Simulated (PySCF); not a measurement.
Isomers of C7H8FN. Method: PySCF 2.14.0, density-fitted response routines, TDDFT CAM-B3LYP/def2-SVPD, vertical, gas phase, core orbitals frozen in the response. Geometries: GFN2-xTB; one conformer of each isolated species. Triplets are in the Tamm–Dancoff approximation.

Question: Rank by computed lowest singlet excitation energy, lowest first.
A. `NCc1ccc(F)cc1`
B. `CNc1ccc(F)cc1`
C. `C#CC1=C(F)N(C)CC1`
D. `c1c(c(F)ccc1)CN`
E. `N#C/C=C1\CC[C@@H](F)C1`

Answer: B (4.60 eV), C (4.92 eV), A (5.31 eV), D (5.47 eV), E (5.96 eV).

| SMILES | S1 (eV) | f (S1) | gap (eV) | α (au) | first f ≥ 0.01 (nm) | LUMO (eV) | S1 mainly |
| --- | --- | --- | --- | --- | --- | --- | --- |
| CNc1ccc(F)cc1 | 4.60 | 0.053 | 7.63 | 90.5 | 270 | 0.70 | H→L (93%) |
| C#CC1=C(F)N(C)CC1 | 4.92 | 0.288 | 7.63 | 94.8 | 252 | 0.90 | H→L (90%) |
| NCc1ccc(F)cc1 | 5.31 | 0.018 | 8.52 | 88.1 | 234 | 0.41 | H→L (68%) |
| NCc1ccccc1F | 5.47 | 0.011 | 9.03 | 87.6 | 227 | 0.63 | H→L (63%) |
| N#C/C=C1\CC[C@@H](F)C1 | 5.96 | 0.429 | 8.67 | 84.9 | 208 | -0.32 | H→L (95%) |

H and L stand for HOMO and LUMO.

Mean S1 by what the SMILES shows (count): a double or triple bond but no aromatic ring 5.44 eV (2); an aromatic ring 5.13 eV (3).

- `CNc1ccc(F)cc1`: Löwdin shares by element: HOMO carbon 36% or more, nitrogen 27% (atoms not listed hold the other 37%); LUMO carbon 70% or more (atoms not listed hold the other 30%).
- `C#CC1=C(F)N(C)CC1`: Löwdin shares by element: HOMO carbon 48% or more, nitrogen 22% (atoms not listed hold the other 30%); LUMO carbon 51% or more (atoms not listed hold the other 49%).
- `NCc1ccc(F)cc1`: Löwdin shares by element: HOMO carbon 34% or more, nitrogen 32% (atoms not listed hold the other 33%); LUMO carbon 71% or more (atoms not listed hold the other 29%).
- `NCc1ccccc1F`: Löwdin shares by element: HOMO carbon 70% or more (atoms not listed hold the other 30%); LUMO carbon 70% or more (atoms not listed hold the other 30%).
- `N#C/C=C1\CC[C@@H](F)C1`: Löwdin shares by element: HOMO carbon 62% or more, nitrogen 18% (atoms not listed hold the other 20%); LUMO carbon 60% or more, nitrogen 13% (atoms not listed hold the other 28%).

Cost: 5 timed runs behind this (TDDFT CAM-B3LYP/def2-SVPD; inputs of 17 atoms) took 46 s to 2.3 min of wall time each (median 68 s), on one thread of Arm Neoverse V1 (where recorded). Some hosts were shared, so the times are rough.
